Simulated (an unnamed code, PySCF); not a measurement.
Members of the series B-XY, Y = fluoro; each row names its spin state. Gas-phase values, no solvent. One relaxed conformer stands for each flexible species; it need not be the lowest. Strings in code marks are SMILES.

Quantity: adiabatic spin-state energy, in eV. Both states are anions, so a basis without diffuse functions (level 4) puts both too high and can shift their difference either way. The largest gaps are not converged in the basis even with diffuse functions: levels 1 and 2, both PBE, give 2.01 and 1.54 eV for `F[B-]F`, and 1.57 and 1.25 eV for `O[B-]F`. Such high-lying triplets may not bind the extra electron, in which case their energy depends on how diffuse the basis is.

Level 1: PBE-D3(BJ)/def2-TZVPD // B3LYP-D3(BJ)/def2-TZVPD (PySCF)
Level 2: PBE/aug-cc-pVTZ // B3LYP-D3(BJ)/def2-TZVPD (unnamed code)
Level 3: PBE0/aug-cc-pVTZ // B3LYP-D3(BJ)/def2-TZVPD (unnamed code)
Level 4: BP86/6-31G* // B3LYP-D3(BJ)/def2-TZVPD (PySCF)

| species | level 1 | level 2 | level 3 | level 4 |
|---|---|---|---|---|
| `C=C[B-]F`: multiplicity 3 minus multiplicity 1 | 0.028 | 0.021 | -0.063 | -0.280 |
| `F[B-]F`: multiplicity 3 minus multiplicity 1 | 2.01 | 1.54 | 1.60 | 1.99 |
| `F[B-][SiH3]`: multiplicity 3 minus multiplicity 1 | 0.187 | 0.202 | 0.095 | 0.216 |
| `F[B-][AlH2]`: multiplicity 3 minus multiplicity 1 | 0.130 | 0.148 | 0.033 | 0.373 |
| `O[B-]F`: multiplicity 3 minus multiplicity 1 | 1.57 | 1.25 | 1.13 | 2.83 |
| `F[B-]S`: multiplicity 3 minus multiplicity 1 | 1.05 | 1.02 | 1.04 | 0.98 |
| `F[B-]Cl`: multiplicity 3 minus multiplicity 1 | 1.57 | 1.42 | 1.42 | 1.76 |
| `B[B-]F`: multiplicity 3 minus multiplicity 1 | 0.49 | 0.56 | 0.48 | 0.55 |
